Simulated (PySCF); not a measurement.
C₄H₁₀BO₃, doublet, at a GFN2-xTB geometry. Base run: PySCF with HF/STO-3G.

PySCF was given this input:
```python
from pyscf import gto, scf

mol = gto.M(
    atom='''
C    -2.81467920   -0.04834872    0.01625368
C    -1.78733975    0.78115961   -0.71971677
O    -0.50270438    0.22312981   -0.68348064
B    -0.06890260   -0.41892683    0.49369585
O    -0.89371172   -0.69581013    1.48294405
O     1.25164373   -0.76973931    0.54942398
C     2.15631548   -0.42849351   -0.47643690
C     2.65629493    1.00576708   -0.34883494
H    -3.69121746    0.50874799    0.32641927
H    -3.07622155   -0.96787383   -0.49858892
H    -2.19997254   -0.37936594    0.94554588
H    -1.74929978    1.79649260   -0.29844213
H    -2.04596612    0.86021962   -1.78605946
H     1.68819627   -0.57587303   -1.45641034
H     2.98994326   -1.13180914   -0.36792871
H     3.40543974    1.20651896   -1.11020665
H     3.09326447    1.16200503    0.63416626
H     1.82497693    1.69442243   -0.47566395
''',
    basis='sto-3g',
    spin=1,
    verbose=4,
)

mf = scf.UHF(mol)
mf.kernel()
mo_i, mo_e, stable_i, stable_e = mf.stability(internal=True, external=True, return_status=True, nroots=6, tol=1e-6)
print('internally stable:', stable_i, ' externally stable:', stable_e)
if not stable_i:
    umf = mf.copy()
    umf.scf_summary = {}
    umf.kernel(umf.make_rdm1(mo_i, mf.mo_occ))
mf.analyze()
```

The bond that is stretched is that between atoms 9 and 1. A test that says stable can miss a lower solution.

Each row names what was changed in the base input (with any setting that the change needs).

```csv
change,ΔE vs base (kcal/mol),<S^2>,E after following the instability (Eh),<S^2> there,stability test says
base,0.000,0.761,-,-,stable
bond × 1.25,27.05,0.761,-,-,stable
bond × 1.5,77.0,0.764,-401.34277,0.90,internal instability
bond × 1.8,138.0,0.761,-401.29489,1.48,internal instability
bond × 2.2,206.2,0.752,-401.27859,1.69,internal instability
bond × 3.0,119.8,1.741,-,-,external instability
```

On stretching, the SCF can end on different states; <S^2> shows the spin contamination of each.
